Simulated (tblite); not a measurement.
Species: C6H13FOSi.
Cartesian coordinates in Å at the GFN2-xTB level; atoms count from 1:
```
atom  x, y, z in Å
C1    -2.1599   -1.9179   -0.0848
O2    -0.9845   -1.2095   -0.3649
C3    -0.9943    0.1246    0.0757
C4     0.3448    0.7077   -0.2465
C5     0.6208    1.9851   -0.0174
C6    -0.3425    2.9718    0.5636
F7     0.2562    4.1924    0.7535
Si8    1.5731   -0.5262   -0.9900
C9     2.0709   -1.8295    0.2983
H10   -2.3496   -1.9665    0.9957
H11   -2.0206   -2.9247   -0.4738
H12   -3.0288   -1.4568   -0.5716
H13   -1.8060    0.6866   -0.4196
H14   -1.1872    0.1659    1.1628
H15    1.5927    2.3895   -0.2548
H16   -0.7172    2.6492    1.5440
H17   -1.1975    3.1423   -0.1047
H18    1.0267   -1.1363   -2.2021
H19    2.7624    0.2671   -1.3463
H20    1.2424   -2.4904    0.5293
H21    2.8892   -2.4395   -0.0720
H22    2.3985   -1.3655    1.2249
```

Level: GFN2-xTB in tblite, geometry and Hessian alike; calculated harmonic values, unscaled, isolated species. This tight-binding method is rough: wavenumbers can miss measured ones by several per cent, in bad cases by 10 to 20. Modes of hydrogen on silicon can be 10 to 20 % off. One conformer, not necessarily the lowest.

Harmonic wavenumbers (cm⁻¹): 27.8, 41.8, 66.4, 82.2, 96.4, 115.0, 121.7, 149.6, 217.1, 223.4, 300.6, 335.2, 388.1, 423.2, 469.8, 515.0, 592.5, 690.2, 728.1, 759.2, 777.5, 792.7, 831.4, 849.2, 962.1, 983.3, 1003.7, 1020.6, 1084.4, 1116.8, 1134.6, 1142.7, 1177.2, 1199.1, 1207.7, 1268.0, 1321.0, 1333.2, 1362.8, 1407.2, 1427.3, 1469.5, 1474.2, 1483.8, 1487.6, 1492.6, 1700.2, 2174.9, 2259.1, 2783.8, 2831.3, 2888.2, 2889.2, 2910.1, 2914.7, 3029.8, 3031.6, 3045.3, 3056.8, 3094.4.

A = 1675, B = 734.7, C = 551.6 MHz; mass 148.072 u (most abundant isotopes); point group C1, symmetry number 1.

What is the zero-point energy?

Half the sum of the wavenumbers: 37881 cm⁻¹ = 108.31 kcal/mol.

Give the ideal-gas entropy at 273.15 K and 1 bar in the rigid-rotor, harmonic-oscillator model (classical rotation).

Translation 40.48, rotation 30.28, vibration 41.33: S = 112.1 cal/(mol K).

And Cp and H(273.15 K) − H(0)?

Cp = 43.48 cal/(mol K), of which vibrations give 35.54 (their classical limit is 60 R = 119.2); H(273.15 K) − H(0) = 7.63 kcal/mol without the zero-point energy, 5.46 from vibrations.

How do the functions run with temperature in this model?

| T (K) | S (cal/(mol K)) | Cp (cal/(mol K)) | H − H(0) (kcal/mol) | G − H(0) (kcal/mol) | ln q(vib) |
| --- | --- | --- | --- | --- | --- |
| 150 | 90.4 | 30.4 | 3.09 | -10.46 | 5.90 |
| 250 | 108.3 | 40.9 | 6.65 | -20.43 | 9.88 |
| 298.15 | 116.0 | 46.3 | 8.75 | -25.84 | 11.65 |
| 400 | 131.2 | 57.2 | 14.03 | -38.43 | 15.22 |
| 600 | 157.9 | 74.7 | 27.33 | -67.40 | 21.78 |
| 900 | 191.7 | 92.0 | 52.55 | -120.01 | 30.73 |

q(vib) and H(0) count from the zero-point level.

Blend soft modes into free rotors: weight 1/[1 + (100 cm⁻¹/ν̃)⁴] for the oscillator and the rest for a rotor with moment μB/(μ + B), μ = h/(8π²ν), B = 10⁻⁴⁴ kg m². What vibrational entropy results?

36.47 cal/(mol K) in place of 41.33, which changes −T·S at 273.15 K by +1.33 kcal/mol.

Which modes carry the vibrational entropy at 273.15 K?

27.8 cm⁻¹: 5.81; 41.8 cm⁻¹: 5.00; 66.4 cm⁻¹: 4.08; 82.2 cm⁻¹: 3.67; 96.4 cm⁻¹: 3.36; 115.0 cm⁻¹: 3.01 cal/(mol K); the other 54 give 16.40 together.

Hindered rotation and anharmonicity are outside this model. Other conformers, if any are populated, would add a mixing term that is left out. The structure is chiral; the term R ln 2 for an equal mix with its mirror image is left out.

The GFN2-xTB harmonic vibrations run behind this (22 atoms in its input) took 1.7 s of wall time on one thread of Arm Neoverse N1, with a peak memory of 0.18 GiB. The host was shared with other jobs, which can slow a run.
